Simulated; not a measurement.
Results of a calculation; reference values are marked as such.
Polarisability of the krypton ion Kr8+, [Ar] 3d10, at imaginary frequency. Level of theory: non-relativistic Kohn-Sham, LDA (Slater exchange, VWN5 correlation), spin-polarised, spherical densities, point nucleus (a radial shooting solver on a logarithmic mesh with Libxc functionals). Response by self-consistent Sternheimer equations with the Hartree and adiabatic LDA kernel.

| w (hartree) | alpha1(iw) (bohr^3) | alpha2(iw) (bohr^5) |
|---|---|---|
| 0.00266 | 0.2094 | 0.1417 |
| 0.0143 | 0.2094 | 0.1417 |
| 0.0360 | 0.2094 | 0.1417 |
| 0.0697 | 0.2094 | 0.1417 |
| 0.118 | 0.2094 | 0.1416 |
| 0.186 | 0.2092 | 0.1415 |
| 0.280 | 0.2090 | 0.1413 |
| 0.413 | 0.2085 | 0.1408 |
| 0.605 | 0.2075 | 0.1398 |
| 0.892 | 0.2052 | 0.1376 |
| 1.35 | 0.2002 | 0.1331 |
| 2.12 | 0.1887 | 0.1234 |
| 3.59 | 0.1625 | 0.1042 |
| 6.94 | 0.1097 | 0.07060 |
| 17.5 | 0.03921 | 0.02588 |

Static values: alpha1 = 0.2094 bohr^3 (0.03103 angstrom^3; uncoupled 0.2424), alpha2 = 0.1417 bohr^5, alpha3 = 0.1436 bohr^7. C6 = 0.2457, C8 = 0.8025, triple-dipole C9 = 0.03657 atomic units. One-pole (London) frequency 4 C6 / (3 alpha1^2) = 7.467 hartree, against 7.962 for minus the highest occupied eigenvalue. The dipole shielding factor is 0.778, as the force sum rule N/Z = 0.778 demands.

The run behind this took 1.2 s of wall time on one thread (processor not recorded).
